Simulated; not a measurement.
Values are calculated unless marked as measured or tabulated.
All-electron atom: C5+ in 1s0.5 2p0.5 (fractional occupations, a model configuration). Code: a radial shooting solver on a logarithmic mesh with Libxc functionals. Model: Dirac Kohn-Sham, LDA (Slater exchange, Perdew-Wang correlation), spin-unpolarised, spherical densities, point nucleus; open shells are shared between the two j in proportion to 2j + 1.

Unscreened Slater integrals over Kohn-Sham orbitals (hartree). Large and small components are both included.

integral,value
"F0(2p3/2,2p3/2)",1.0327
"F2(2p3/2,2p3/2)",0.49751
"F0(2p3/2,2p1/2)",1.0330
"G2(2p3/2,2p1/2)",0.49745
"F0(2p3/2,1s1/2)",1.3887
"G1(2p3/2,1s1/2)",0.27220
"F0(2p1/2,2p1/2)",1.0334
"F0(2p1/2,1s1/2)",1.3898
"G1(2p1/2,1s1/2)",0.27241
"F0(1s1/2,1s1/2)",3.7429

Timing: the calculation behind this took 0.03 s of wall time on one thread (processor not recorded).
